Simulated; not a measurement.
**Which isomer of C4H6Be gives these data?**

These gas-phase data were calculated for one isomer of C4H6Be at B3LYP-D3(BJ)/6-311G** (harmonic, unscaled wavenumbers; equilibrium rotational constants with average atomic masses):

| Quantity | Value |
| --- | --- |
| rotational constants | 10.55, 5.86, 3.95 GHz |
| all wavenumbers above 1500 cm⁻¹ | 3197, 3104, 3065, 3059, 3035, 3006, 1560 |

Candidates:

(1) `[BeH][C]#CCC`, a singlet
(2) `[BeH]/[CH]=C\C=C`, a singlet
(3) `[Be]1[CH]=CC[CH2]1`, a singlet
(4) `[BeH][C](=C)C=C`, a singlet

Problem. Which candidate do the data belong to?

Solution. Candidate (3). No mode falls between 2050 and 2400 cm⁻¹, where the C≡C stretch of (1) would stand. 6 modes lie between 2750 and 3290 cm⁻¹, one for each C–H bond, while (2) has 5, (4) has 5.

The same quantities for all candidates:

```
     rotational constants (GHz)                     wavenumbers above 1500 cm⁻¹  E above the lowest, B3LYP-D3(BJ)/6-311G** (kcal/mol)
(1)          23.31, 2.33, 2.175  3114, 3109, 3044, 3039, 3018, 2247, 2166, 1507                                                   2.3
(2)         15.56, 3.057, 2.555  3222, 3135, 3106, 3095, 3068, 2157, 1683, 1592                                                   4.3
(3)           10.55, 5.86, 3.95        3197, 3104, 3065, 3059, 3035, 3006, 1560                                                   0.0
(4)         9.421, 4.264, 2.935  3210, 3160, 3120, 3092, 3078, 2164, 1677, 1611                                                   6.9
```

Each candidate is one conformer. Programs: an electronic-structure code.

Run times: 8 timed runs behind this (inputs of 11 atoms) took 6.3 to 53 s of wall time each (median 29 s), on 2 threads of Intel Xeon 6975P-C (Granite Rapids). Launch command: `dft run input.yaml --threads 2 --pin off --max-ram 4350MiB --events-out events.jsonl --progress --plain --runs-dir runs`. The hosts were shared with other jobs. The program was a development build.
